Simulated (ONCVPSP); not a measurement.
PBEsol ONCV dataset for americium (Am), scalar-relativistic all-electron reference.

ONCVPSP 4.0.1 was run on this input:

```
# ATOM AND REFERENCE CONFIGURATION
# atsym  z   nc   nv     iexc    psfile
  Am 95.00   13    5  -116133      upf
#
#   n    l    f
    1    0    2.00
    2    0    2.00
    2    1    6.00
    3    0    2.00
    3    1    6.00
    3    2   10.00
    4    0    2.00
    4    1    6.00
    4    2   10.00
    4    3   14.00
    5    0    2.00
    5    1    6.00
    5    2   10.00
    5    3    7.00
    6    0    2.00
    6    1    6.00
    6    2    0.50
    7    0    1.50
#
# PSEUDOPOTENTIAL AND OPTIMIZATION
# lmax
    3
#
#   l,   rc,      ep,       ncon, nbas, qcut
    0    2.65    0.00    4    7    5.40
    1    2.85    0.00    4    8    5.50
    2    2.80    0.00    4    7    3.50
    3    1.20    0.00    4    7    9.50
#
# LOCAL POTENTIAL
# lloc, lpopt,  rc(5),   dvloc0
    4    5    0.90    0.00
#
# VANDERBILT-KLEINMAN-BYLANDER PROJECTORs
# l, nproj, debl
    0    2    3.80
    1    1    3.40
    2    1    3.60
    3    1    2.80
#
# MODEL CORE CHARGE
# icmod, fcfact, rcfact
    3    3.25    1.60
#
# LOG DERIVATIVE ANALYSIS
# epsh1, epsh2, depsh
   -3.00    5.00    0.02
#
# OUTPUT GRID
# rlmax, drl
    6.00    0.01
#
# TEST CONFIGURATIONS
# ncnf
    4
# nvcnf
#   n    l    f
    5
    5    3    7.00
    6    0    2.00
    6    1    6.00
    6    2    0.00
    7    0    2.00
#
    5
    5    3    7.00
    6    0    2.00
    6    1    6.00
    6    2    0.00
    7    0    1.00
#
    5
    5    3    7.00
    6    0    2.00
    6    1    6.00
    6    2    0.00
    7    0    0.00
#
    5
    5    3    6.00
    6    0    2.00
    6    1    6.00
    6    2    0.00
    7    0    0.00
#
```

Command:

```bash
oncvpsp.x < Am.dat > Am.out
```

Output (shortened: citation, most of the input echo, consistency checks and plot data are left out):

```
ONCVPSP  (Optimized Norm-Conservinng Vanderbilt PSeudopotential)
scalar-relativistic version 4.0.1

#   n    l    f        energy (Ha)
    1    0    2.00    -4.6164924E+03
    2    0    2.00    -8.7385076E+02
    2    1    6.00    -7.1679903E+02
    3    0    2.00    -2.2286078E+02
    3    1    6.00    -1.7964150E+02
    3    2   10.00    -1.4417985E+02
    4    0    2.00    -5.7799492E+01
    4    1    6.00    -4.3712313E+01
    4    2   10.00    -3.0239936E+01
    4    3   14.00    -1.6188852E+01
    5    0    2.00    -1.2970831E+01
    5    1    6.00    -8.5428918E+00
    5    2   10.00    -4.0749918E+00
    5    3    7.00    -8.5006039E-02
    6    0    2.00    -1.8604741E+00
    6    1    6.00    -8.3245584E-01
    6    2    0.50    -4.0023905E-02
    7    0    1.50    -1.4048950E-01

Reference configufation results
  iterations    36
  all-electron total energy (Ha)   -3.03831071D+04

Begin loop to  construct optimized pseudo wave functions
and semi-local pseudopoentials for all angular momenta

Calculating optimized projector #   1

 for l=   0

    Fraction of norm inside rc  0.989226
    Optimizing pswf for qcut=   5.40 a_B^-1,  ecut=  14.57 Ha
    Residual kinetic energy error=  8.25D-08 Ha

    Energy error per electron        Cutoff
         Ha          eV             Ha
         0.01000     0.27211        2.95
         0.00100     0.02721        7.81
         0.00010     0.00272       10.00
         0.00001     0.00027       11.53

Calculating optimized projector #   2

 for l=   0

    Fraction of norm inside rc  0.134666
    Optimizing pswf for qcut=   5.40 a_B^-1,  ecut=  14.57 Ha
    Residual kinetic energy error=  3.29D-07 Ha

    Energy error per electron        Cutoff
         Ha          eV             Ha
         0.01000     0.27211        2.55
         0.00100     0.02721        7.91
         0.00010     0.00272       10.45
         0.00001     0.00027       12.33

Calculating optimized projector #   1

 for l=   1

    Fraction of norm inside rc  0.949268
    Optimizing pswf for qcut=   5.50 a_B^-1,  ecut=  15.10 Ha
    Residual kinetic energy error=  9.72D-09 Ha

    Energy error per electron        Cutoff
         Ha          eV             Ha
         0.01000     0.27211        4.11
         0.00100     0.02721        5.32
         0.00010     0.00272        6.83
         0.00001     0.00027       10.22

Calculating optimized projector #   1

 for l=   2

    Fraction of norm inside rc  0.355151
    Optimizing pswf for qcut=   3.50 a_B^-1,  ecut=   6.13 Ha
    Residual kinetic energy error=  1.02D-04 Ha

    Energy error per electron        Cutoff
         Ha          eV             Ha
         0.01000     0.27211        3.41
         0.00100     0.02721        4.85
         0.00010     0.00272        6.14
         0.00001     0.00027       12.46

Calculating optimized projector #   1

 for l=   3

    Fraction of norm inside rc  0.500910
    Optimizing pswf for qcut=   9.49 a_B^-1,  ecut=  45.05 Ha
    Residual kinetic energy error=  1.04D-02 Ha

    Energy error per electron        Cutoff
         Ha          eV             Ha
         0.01000     0.27211       45.56
         0.00100     0.02721      119.65
         0.00010     0.00272      142.68
         0.00001     0.00027      192.26

Construct Vanderbilt / Kleinmman-Bylander projectors

B matrix Hermiticity error, ll=   0
   1   2    1.6935E-04

  Orthonormal projector coefficients  2.0505E+01  1.1755E+00

Model core correction analysis
  based on d2Exc/dn_idn_j

d2excae - all-electron derivatives

   -1.415629D-02   -1.467579D-02   -1.153883D-02   -3.959281D-03
   -2.658185D-03
   -1.467560D-02   -2.111697D-02   -1.670822D-02   -3.323741D-03
   -1.226056D-03
   -1.153862D-02   -1.670819D-02   -1.872147D-02   -7.240864D-03
   -3.234798D-03
   -3.958937D-03   -3.323695D-03   -7.240680D-03   -1.728980D-02
   -1.985101D-02
   -2.657303D-03   -1.225899D-03   -3.233938D-03   -1.984402D-02
   -2.642708D-02

d2excps - pseudofunction derivatives with no core correction

   -2.612314D-02   -2.417659D-02   -1.686030D-02   -4.447775D-03
   -3.259467D-03
   -2.417610D-02   -2.946839D-02   -1.821672D-02   -3.570103D-03
   -1.970803D-03
   -1.686033D-02   -1.821690D-02   -1.917545D-02   -7.372176D-03
   -3.417948D-03
   -4.447445D-03   -3.570062D-03   -7.371980D-03   -1.732538D-02
   -1.986453D-02
   -3.258616D-03   -1.970891D-03   -3.417083D-03   -1.985755D-02
   -2.647979D-02

rms 2nd derivative error    4.277431E-03

rmatch, rhocmatch    1.0817    8.8826

Teter function model core charge with specified parameters

d2excps - pseudofunction derivatives with core correction

   -1.677114D-02   -1.593231D-02   -1.230000D-02   -4.018364D-03
   -2.789947D-03
   -1.593231D-02   -1.690843D-02   -1.324583D-02   -3.062452D-03
   -1.208490D-03
   -1.229990D-02   -1.324574D-02   -1.561704D-02   -6.889141D-03
   -3.249020D-03
   -4.018026D-03   -3.062384D-03   -6.888923D-03   -1.724247D-02
   -1.986267D-02
   -2.789067D-03   -1.208326D-03   -3.248167D-03   -1.985570D-02
   -2.641693D-02

rms 2nd derivative error    1.586315E-03

Pseudoatom total energy  -85.074124

Diagnostic tests using Vanderbilt-Kleinman-Bylander pseudopotentials
  1 or more projectors used as specified by nproj input data

   l    rcore       rmatch      e in        delta e   norm test  slope test

   0   2.6534694   2.7340345  -1.8604741   0.0000007   1.0001684   1.0001537
   0   2.6534694   2.7340345  -0.1404895   0.0000004   1.0000184   1.0000147

   1   2.8509516   2.9375127  -0.8324558   0.0000000   0.9999999   0.9999985

   2   2.8002442   2.8852657  -0.0400239   0.0000004   1.0000019   1.0000010

   3   1.2047048   1.2412822  -0.0850060   0.0000547   1.0000251   0.9999765

 Testing for bound ghosts
   n   l    E NL Schr. Eq   E Basis Diag.   E Cutoff

       0                      -16.670459     27.27  WARNING - GHOST(-)
   1   0       -1.860473       -1.860344     27.27
   2   0       -0.140489       -0.132145     27.27

       1                       -9.928336     27.63  WARNING - GHOST(-)
   2   1       -0.832456       -0.832443     27.63

       2                       -4.041077     23.35  WARNING - GHOST(-)
   3   2       -0.040023       -0.033690     23.35

   4   3       -0.084951       -0.068232    148.34

 Testing for highly-localized positive-energy ghosts
       l    <radius>/rc     E Basis Diag.   E Cutoff

       0        0.977264        2.292183     27.27  WARNING - GHOST(+)

Test configuration 0

   n   l     f        eae           eps        diff
   1   0  2.0000-4616.49239636
   2   0  2.0000 -873.85076141
   2   1  6.0000 -716.79902598
   3   0  2.0000 -222.86078125
   3   1  6.0000 -179.64150453
   3   2 10.0000 -144.17985415
   4   0  2.0000  -57.79949174
   4   1  6.0000  -43.71231270
   4   2 10.0000  -30.23993568
   4   3 14.0000  -16.18885152
   5   0  2.0000  -12.97083059
   5   1  6.0000   -8.54289179
   5   2 10.0000   -4.07499177
   5   3  7.0000   -0.08500604   -0.08495136    5.47D-05
   6   0  2.0000   -1.86047412   -1.86047341    7.11D-07
   6   1  6.0000   -0.83245584   -0.83245584    0.00D+00
   6   2  0.5000   -0.04002391   -0.04002350    4.08D-07
   7   0  1.5000   -0.14048950   -0.14048914    3.59D-07

    Total energies and differences
      AE_ref= -3.03831071D+04  AE_tst= -3.03831071D+04  dif=  0.00D+00
      PS_ref= -8.50741237D+01  PS_tst= -8.50741237D+01  dif= -7.11D-14
      PSP excitation error=  7.11D-14

Test configuration 1

   n   l     f        eae           eps        diff
   1   0  2.0000-4616.49987725
   2   0  2.0000 -873.85886123
   2   1  6.0000 -716.80713298
   3   0  2.0000 -222.86858349
   3   1  6.0000 -179.64930371
   3   2 10.0000 -144.18772326
   4   0  2.0000  -57.80730685
   4   1  6.0000  -43.72014632
   4   2 10.0000  -30.24779065
   4   3 14.0000  -16.19667138
   5   0  2.0000  -12.97885424
   5   1  6.0000   -8.55105448
   5   2 10.0000   -4.08351493
   5   3  7.0000   -0.09390752   -0.09364222    2.65D-04
   6   0  2.0000   -1.87034524   -1.86965785    6.87D-04
   6   1  6.0000   -0.84146456   -0.84176980   -3.05D-04
   7   0  2.0000   -0.14363899   -0.14363835    6.35D-07

    Total energies and differences
      AE_ref= -3.03831071D+04  AE_tst= -3.03831570D+04  dif= -5.00D-02
      PS_ref= -8.50741237D+01  PS_tst= -8.51240858D+01  dif= -5.00D-02
      PSP excitation error=  6.75D-06

Test configuration 2

   n   l     f        eae           eps        diff
   1   0  2.0000-4616.73106171
   2   0  2.0000 -874.08899418
   2   1  6.0000 -717.03730212
   3   0  2.0000 -223.09775993
   3   1  6.0000 -179.87847844
   3   2 10.0000 -144.41693120
   4   0  2.0000  -58.03663808
   4   1  6.0000  -43.94950198
   4   2 10.0000  -30.47713832
   4   3 14.0000  -16.42591645
   5   0  2.0000  -13.20829399
   5   1  6.0000   -8.78072784
   5   2 10.0000   -4.31368608
   5   3  7.0000   -0.32494278   -0.32483983    1.03D-04
   6   0  2.0000   -2.10368562   -2.10253607    1.15D-03
   6   1  6.0000   -1.07489402   -1.07476812    1.26D-04
   7   0  1.0000   -0.33207862   -0.33205985    1.88D-05

    Total energies and differences
      AE_ref= -3.03831071D+04  AE_tst= -3.03829211D+04  dif=  1.86D-01
      PS_ref= -8.50741237D+01  PS_tst= -8.48880074D+01  dif=  1.86D-01
      PSP excitation error= -1.61D-04

Test configuration 3

psatom: WARNING lschvkbb convergence error n,l,iter=   3   2   3
ea(ii),et,emin,emax -4.002350E-02 -4.402585E-02 -4.402585E-02 -4.402585E-02
run_config: WARNING for fully non-local PS atom, stg. 1
 WARNING no output for configuration 4

Test configuration 4

psatom: WARNING lschvkbb convergence error n,l,iter=   4   3   3
ea(ii),et,emin,emax -8.495136E-02 -9.344650E-02 -9.344650E-02 -9.344650E-02
run_config: WARNING for fully non-local PS atom, stg. 1
 WARNING no output for configuration 5
```

Note: ghosts flagged at negative energy: s at -453.6 eV, p at -270.2 eV, d at -110.0 eV; GHOST(+) flagged for s at 62.4 eV. A true bound ghost makes a file unfit for plane-wave use.

The run took about 6.4 s on one core of a shared server CPU.
